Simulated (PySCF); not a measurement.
PySCF input file for 6H-1,3-oxazine (C₄H₅NO), SMILES C1=CCOC=N1, PBE/def2-TZVP. The structure is a stationary point at B3LYP-D3(BJ)/def2-SVP. A frequency run showed that this geometry is not a minimum. One conformer was computed; it need not be the lowest.

```python
import numpy as np
from pyscf import gto, scf, dft, lo
from pyscf.data import radii
from pyscf.prop.polarizability import rks as pol

mol = gto.M(
    atom='''
    C    -1.03781242    0.90030572   -0.00000000
    C    -1.33768191   -0.40591099    0.00000000
    N    -0.35930992   -1.41741785    0.00000000
    C     0.85159307   -1.02404415    0.00000000
    O     1.31589297    0.23670621   -0.00000000
    C     0.39547321    1.34947110   -0.00000000
    H    -1.81493770    1.66865692   -0.00000000
    H    -2.37334249   -0.75644484    0.00000000
    H     1.68500267   -1.73744485    0.00000000
    H     0.63093574    1.96728900   -0.88698423
    H     0.63093574    1.96728900    0.88698423
    ''',
    basis='def2-TZVP',
    charge=0,
    spin=0,
    symmetry=True,
    max_memory=1600,
    verbose=4,
)
mf = dft.RKS(mol, xc='pbe').density_fit(auxbasis='def2-universal-jkfit')
mf.grids.level = 3
mf.conv_tol = 1e-10
mf.max_cycle = 100
mf.kernel()
mf.analyze()

# [left out here: the lines that compute and print the populations, bond orders and multipoles]
```

It prints:

```
[...]
MO #176 (A' #119), energy= 4.12980824734361 occ= 0
MO #177 (A' #120), energy= 4.17356444998834 occ= 0
MO #178 (A" #58), energy= 4.17594872542288 occ= 0
MO #179 (A" #59), energy= 4.25366535932385 occ= 0
MO #180 (A' #121), energy= 4.33727289801448 occ= 0
MO #181 (A" #60), energy= 4.3821338280198 occ= 0
MO #182 (A' #122), energy= 4.40446345804919 occ= 0
MO #183 (A' #123), energy= 4.46542033166842 occ= 0
MO #184 (A' #124), energy= 4.54914622970773 occ= 0
MO #185 (A' #125), energy= 4.57513601515817 occ= 0
MO #186 (A' #126), energy= 4.66827081506245 occ= 0
MO #187 (A" #61), energy= 4.72069706036529 occ= 0
MO #188 (A' #127), energy= 4.72351317056545 occ= 0
MO #189 (A" #62), energy= 4.7395715176415 occ= 0
MO #190 (A' #128), energy= 4.84367586808353 occ= 0
MO #191 (A" #63), energy= 5.02645343010698 occ= 0
MO #192 (A' #129), energy= 5.04661839757262 occ= 0
MO #193 (A" #64), energy= 5.09484983056204 occ= 0
MO #194 (A' #130), energy= 5.14041710825043 occ= 0
MO #195 (A' #131), energy= 5.21120840087051 occ= 0
MO #196 (A" #65), energy= 5.22344858829046 occ= 0
MO #197 (A' #132), energy= 5.38836925795213 occ= 0
MO #198 (A' #133), energy= 5.48838268077099 occ= 0
MO #199 (A' #134), energy= 5.55974583004054 occ= 0
MO #200 (A" #66), energy= 5.63546782863962 occ= 0
MO #201 (A' #135), energy= 5.65198873118609 occ= 0
MO #202 (A' #136), energy= 5.82118120545419 occ= 0
MO #203 (A" #67), energy= 5.82189071083428 occ= 0
MO #204 (A' #137), energy= 6.14516823371704 occ= 0
MO #205 (A' #138), energy= 6.37387423149985 occ= 0
MO #206 (A" #68), energy= 6.45278450560462 occ= 0
MO #207 (A' #139), energy= 6.61479533238852 occ= 0
MO #208 (A" #69), energy= 6.72946973197021 occ= 0
MO #209 (A' #140), energy= 7.03256493587952 occ= 0
MO #210 (A' #141), energy= 7.12165745219808 occ= 0
MO #211 (A' #142), energy= 21.9657433600615 occ= 0
MO #212 (A' #143), energy= 22.0992281769482 occ= 0
MO #213 (A' #144), energy= 22.505945861552 occ= 0
MO #214 (A' #145), energy= 22.612787809773 occ= 0
MO #215 (A' #146), energy= 31.993339925597 occ= 0
MO #216 (A' #147), energy= 43.6500483835086 occ= 0
 ** Mulliken pop on meta-lowdin orthogonal AOs  **
 ** Mulliken pop  **
pop of  0 C 1s            1.99985
pop of  0 C 2s            0.99618
pop of  0 C 3s            0.00359
pop of  0 C 4s            0.00034
pop of  0 C 5s            0.00006
pop of  0 C 2px           1.02523
pop of  0 C 2py           1.08309
pop of  0 C 2pz           1.04566
pop of  0 C 3px           0.00411
pop of  0 C 3py           0.00428
pop of  0 C 3pz           0.00494
pop of  0 C 4px           0.00056
pop of  0 C 4py           0.00112
pop of  0 C 4pz           0.00034
pop of  0 C 3dxy          0.00066
pop of  0 C 3dyz          0.00079
pop of  0 C 3dz^2         0.00193
pop of  0 C 3dxz          0.00031
pop of  0 C 3dx2-y2       0.00157
pop of  0 C 4dxy          0.00059
pop of  0 C 4dyz          0.00010
pop of  0 C 4dz^2         0.00010
pop of  0 C 4dxz          0.00017
pop of  0 C 4dx2-y2       0.00025
pop of  0 C 4f-3          0.00057
pop of  0 C 4f-2          0.00004
pop of  0 C 4f-1          0.00058
pop of  0 C 4f+0          0.00027
pop of  0 C 4f+1          0.00044
pop of  0 C 4f+2          0.00002
pop of  0 C 4f+3          0.00056
pop of  1 C 1s            1.99985
pop of  1 C 2s            0.97577
pop of  1 C 3s            0.00474
pop of  1 C 4s            0.00081
pop of  1 C 5s            0.00013
pop of  1 C 2px           1.03892
pop of  1 C 2py           0.98305
pop of  1 C 2pz           1.00289
pop of  1 C 3px           0.00461
pop of  1 C 3py           0.01009
pop of  1 C 3pz           0.00137
pop of  1 C 4px           0.00082
pop of  1 C 4py           0.00079
pop of  1 C 4pz           0.00031
pop of  1 C 3dxy          0.00140
pop of  1 C 3dyz          0.00166
pop of  1 C 3dz^2         0.00186
pop of  1 C 3dxz          0.00116
pop of  1 C 3dx2-y2       0.00277
pop of  1 C 4dxy          0.00047
pop of  1 C 4dyz          0.00004
pop of  1 C 4dz^2         0.00012
pop of  1 C 4dxz          0.00004
pop of  1 C 4dx2-y2       0.00048
pop of  1 C 4f-3          0.00065
pop of  1 C 4f-2          0.00001
pop of  1 C 4f-1          0.00050
pop of  1 C 4f+0          0.00031
pop of  1 C 4f+1          0.00061
pop of  1 C 4f+2          0.00000
pop of  1 C 4f+3          0.00038
pop of  2 N 1s            1.99989
pop of  2 N 2s            1.38351
pop of  2 N 3s            0.00972
pop of  2 N 4s            0.00051
pop of  2 N 5s            0.00003
pop of  2 N 2px           1.13307
pop of  2 N 2py           1.52230
pop of  2 N 2pz           1.22138
pop of  2 N 3px           0.00599
pop of  2 N 3py           0.00909
pop of  2 N 3pz           0.00298
pop of  2 N 4px           0.00036
pop of  2 N 4py           0.00061
pop of  2 N 4pz           0.00003
pop of  2 N 3dxy          0.00333
pop of  2 N 3dyz          0.00209
pop of  2 N 3dz^2         0.00348
pop of  2 N 3dxz          0.00082
pop of  2 N 3dx2-y2       0.00223
pop of  2 N 4dxy          0.00022
pop of  2 N 4dyz          0.00005
pop of  2 N 4dz^2         0.00031
pop of  2 N 4dxz          0.00008
pop of  2 N 4dx2-y2       0.00014
pop of  2 N 4f-3          0.00053
pop of  2 N 4f-2          0.00001
pop of  2 N 4f-1          0.00019
pop of  2 N 4f+0          0.00016
pop of  2 N 4f+1          0.00026
pop of  2 N 4f+2          0.00009
pop of  2 N 4f+3          0.00046
pop of  3 C 1s            1.99986
pop of  3 C 2s            0.94476
pop of  3 C 3s            0.00668
pop of  3 C 4s            0.00141
pop of  3 C 5s            0.00022
pop of  3 C 2px           1.01156
pop of  3 C 2py           0.86583
pop of  3 C 2pz           0.91612
pop of  3 C 3px           0.01229
pop of  3 C 3py           0.01279
pop of  3 C 3pz           0.00124
pop of  3 C 4px           0.00150
pop of  3 C 4py           0.00072
pop of  3 C 4pz           0.00016
pop of  3 C 3dxy          0.00316
pop of  3 C 3dyz          0.00392
pop of  3 C 3dz^2         0.00180
pop of  3 C 3dxz          0.00252
pop of  3 C 3dx2-y2       0.00393
pop of  3 C 4dxy          0.00086
pop of  3 C 4dyz          0.00015
pop of  3 C 4dz^2         0.00012
pop of  3 C 4dxz          0.00003
pop of  3 C 4dx2-y2       0.00013
pop of  3 C 4f-3          0.00074
pop of  3 C 4f-2          0.00005
pop of  3 C 4f-1          0.00058
pop of  3 C 4f+0          0.00045
pop of  3 C 4f+1          0.00090
pop of  3 C 4f+2          0.00003
pop of  3 C 4f+3          0.00052
pop of  4 O 1s            1.99993
pop of  4 O 2s            1.60039
pop of  4 O 3s            0.00478
pop of  4 O 4s            0.00063
pop of  4 O 5s            0.00004
pop of  4 O 2px           1.65757
pop of  4 O 2py           1.26249
pop of  4 O 2pz           1.75128
pop of  4 O 3px           0.00411
pop of  4 O 3py           0.00578
pop of  4 O 3pz           0.00350
pop of  4 O 4px           0.00014
pop of  4 O 4py           0.00027
pop of  4 O 4pz           0.00029
pop of  4 O 3dxy          0.00315
pop of  4 O 3dyz          0.00052
pop of  4 O 3dz^2         0.00240
pop of  4 O 3dxz          0.00165
pop of  4 O 3dx2-y2       0.00161
pop of  4 O 4dxy          0.00018
pop of  4 O 4dyz          0.00006
pop of  4 O 4dz^2         0.00026
pop of  4 O 4dxz          0.00010
pop of  4 O 4dx2-y2       0.00007
pop of  4 O 4f-3          0.00017
pop of  4 O 4f-2          0.00000
pop of  4 O 4f-1          0.00021
pop of  4 O 4f+0          0.00014
pop of  4 O 4f+1          0.00011
pop of  4 O 4f+2          0.00007
pop of  4 O 4f+3          0.00034
pop of  5 C 1s            1.99986
pop of  5 C 2s            1.00541
pop of  5 C 3s            0.00345
pop of  5 C 4s            0.00079
pop of  5 C 5s            0.00006
pop of  5 C 2px           0.92990
pop of  5 C 2py           0.90408
pop of  5 C 2pz           1.14423
pop of  5 C 3px           0.00622
pop of  5 C 3py           0.00457
pop of  5 C 3pz           0.00361
pop of  5 C 4px           0.00042
pop of  5 C 4py           0.00055
pop of  5 C 4pz           0.00038
pop of  5 C 3dxy          0.00147
pop of  5 C 3dyz          0.00267
pop of  5 C 3dz^2         0.00158
pop of  5 C 3dxz          0.00106
pop of  5 C 3dx2-y2       0.00186
pop of  5 C 4dxy          0.00034
pop of  5 C 4dyz          0.00006
pop of  5 C 4dz^2         0.00015
pop of  5 C 4dxz          0.00010
pop of  5 C 4dx2-y2       0.00034
pop of  5 C 4f-3          0.00020
pop of  5 C 4f-2          0.00003
pop of  5 C 4f-1          0.00105
pop of  5 C 4f+0          0.00004
pop of  5 C 4f+1          0.00018
pop of  5 C 4f+2          0.00012
pop of  5 C 4f+3          0.00040
pop of  6 H 1s            0.86325
pop of  6 H 2s            0.00489
pop of  6 H 3s            0.00271
pop of  6 H 2px           0.00044
pop of  6 H 2py           0.00030
pop of  6 H 2pz           0.00031
pop of  7 H 1s            0.86294
pop of  7 H 2s            0.00545
pop of  7 H 3s            0.00295
pop of  7 H 2px           0.00067
pop of  7 H 2py           0.00024
pop of  7 H 2pz           0.00018
pop of  8 H 1s            0.85405
pop of  8 H 2s            0.00693
pop of  8 H 3s            0.00349
pop of  8 H 2px           0.00059
pop of  8 H 2py           0.00075
pop of  8 H 2pz           0.00012
pop of  9 H 1s            0.87047
pop of  9 H 2s            0.00483
pop of  9 H 3s            0.00292
pop of  9 H 2px           0.00021
pop of  9 H 2py           0.00026
pop of  9 H 2pz           0.00052
pop of  10 H 1s           0.87047
pop of  10 H 2s           0.00483
pop of  10 H 3s           0.00292
pop of  10 H 2px          0.00021
pop of  10 H 2py          0.00026
pop of  10 H 2pz          0.00052
 [note: PySCF takes these on meta-Lowdin orbitals]
 ** Mulliken atomic charges  **
charge of    0C =     -0.17831
charge of    1C =     -0.03661
charge of    2N =     -0.30392
charge of    3C =      0.20497
charge of    4O =     -0.30226
charge of    5C =     -0.01520
charge of    6H =      0.12810
charge of    7H =      0.12757
charge of    8H =      0.13406
charge of    9H =      0.12080
charge of   10H =      0.12080
Dipole moment(X, Y, Z, Debye):  0.13814,  2.10404,  0.00000
Mulliken charges [-0.1734 -0.068  -0.1978  0.0613 -0.1854 -0.008   0.1121  0.1135  0.1284
  0.1087  0.1087] spin [0. 0. 0. 0. 0. 0. 0. 0. 0. 0. 0.]
lowdin charges [-0.1897 -0.234   0.0905 -0.3528  0.2675 -0.2677  0.1459  0.1399  0.1366
  0.1319  0.1319] spin [0. 0. 0. 0. 0. 0. 0. 0. 0. 0. 0.]
meta_lowdin charges [-0.1783 -0.0366 -0.3039  0.205  -0.3023 -0.0152  0.1281  0.1276  0.1341
  0.1208  0.1208] spin [0. 0. 0. 0. 0. 0. 0. 0. 0. 0. 0.]
IAO charges [-0.2111 -0.0506 -0.3406  0.2029 -0.3099 -0.0733  0.1587  0.1579  0.1656
  0.1502  0.1502] spin [0. 0. 0. 0. 0. 0. 0. 0. 0. 0. 0.]
bond order C1-C2: Mayer 1.853, Wiberg (Lowdin) 1.991
bond order C1-N3: Mayer 0.020, Wiberg (Lowdin) 0.187
bond order C2-N3: Mayer 1.155, Wiberg (Lowdin) 1.441
bond order C1-C4: Mayer 0.086, Wiberg (Lowdin) 0.121
bond order C2-C4: Mayer 0.027, Wiberg (Lowdin) 0.304
bond order N3-C4: Mayer 1.862, Wiberg (Lowdin) 2.202
bond order C1-O5: Mayer 0.024, Wiberg (Lowdin) 0.113
bond order N3-O5: Mayer 0.060, Wiberg (Lowdin) 0.193
bond order C4-O5: Mayer 1.188, Wiberg (Lowdin) 1.733
bond order C1-C6: Mayer 1.024, Wiberg (Lowdin) 1.246
bond order C2-C6: Mayer 0.036, Wiberg (Lowdin) 0.229
bond order C4-C6: Mayer 0.034, Wiberg (Lowdin) 0.183
bond order O5-C6: Mayer 0.955, Wiberg (Lowdin) 1.356
bond order C1-H7: Mayer 0.934, Wiberg (Lowdin) 0.830
bond order C2-H7: Mayer 0.012, Wiberg (Lowdin) 0.112
bond order C1-H8: Mayer -0.013, Wiberg (Lowdin) 0.112
bond order C2-H8: Mayer 0.969, Wiberg (Lowdin) 0.845
bond order C4-H9: Mayer 0.948, Wiberg (Lowdin) 0.864
bond order C6-H10: Mayer 0.944, Wiberg (Lowdin) 0.868
bond order C6-H11: Mayer 0.944, Wiberg (Lowdin) 0.868
dipole / D [0.1381 2.104  0.    ] traceless quadrupole (Buckingham) / D A [[ 2.11   -4.1362 -0.    ]
 [-4.1362 -0.2737 -0.    ]
 [-0.     -0.     -1.8363]]
ESP charges [-0.5998  0.3819 -0.7257  0.6576 -0.5355  0.6567  0.1635  0.0588  0.0235
 -0.0406 -0.0406]
Isotropic polarizability 55.5866698328
Polarizability anisotropy 28.6085250373
```

The calculation finished and met its thresholds.

Cost: roughly 90 core-seconds.
